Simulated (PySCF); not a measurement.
# Potential energy of AtO along the bond

Set-up: basis At cc-pVTZ-PP with ECP60, O cc-pVTZ; scalar-relativistic core potentials; PySCF 2.14. Energies in eV from At + O in their ground configurations at the same level. State: ²Π (doublet), unpaired electrons π ↑.

All columns are PBE0. A positive dipole means At(−)O(+).

| R (Å) | E (eV) | μ (D) | Mulliken charge on At (basis-dependent) | HOMO (eV) | LUMO (eV) | Mayer bond order | ⟨S²⟩ |
| --- | --- | --- | --- | --- | --- | --- | --- |
| 1.714 | -0.840 | -2.50 | 0.44 | -6.26 | -3.78 | 1.76 | 0.76 |
| 1.794 | -1.615 | -2.62 | 0.43 | -6.48 | -3.90 | 1.69 | 0.76 |
| 1.873 | -2.019 | -2.66 | 0.42 | -6.69 | -3.98 | 1.61 | 0.76 |
| 1.933 | -2.152 | -2.66 | 0.40 | -6.84 | -4.02 | 1.55 | 0.76 |
| 1.993 | -2.182 | -2.63 | 0.39 | -6.99 | -4.05 | 1.48 | 0.76 |
| 2.053 | -2.138 | -2.59 | 0.37 | -7.12 | -4.05 | 1.41 | 0.76 |
| 2.132 | -2.001 | -2.53 | 0.34 | -7.28 | -4.02 | 1.31 | 0.76 |
| 2.232 | -1.752 | -2.45 | 0.31 | -7.45 | -3.96 | 1.20 | 0.78 |
| 2.352 | -1.404 | -2.35 | 0.27 | -7.62 | -4.44 | 1.06 | 0.83 |
| 2.511 | -0.968 | -2.04 | 0.21 | -7.78 | -4.94 | 0.82 | 1.04 |

A fit through these points gives, at Re = 1.984 Å, μ = -2.64 D and dμ/dR = 0.568 D/Å; the reduced mass is 14.86 u.

Problem. How strong is the fundamental in the double-harmonic approximation, I = 42.26·(dμ/dR)²/μred km/mol?

Solution. I = 42.26·(0.568)²/14.86 = 0.918 km/mol at PBE0.

⟨S²⟩ of the unrestricted solution departs from its pure value on part of the curve, where spin states mix. These are scalar-relativistic numbers at best; spin–orbit coupling would shift them, the dissociation energy most. The state is the lowest determinant that a PBE0 search found; another state may lie lower at other levels.
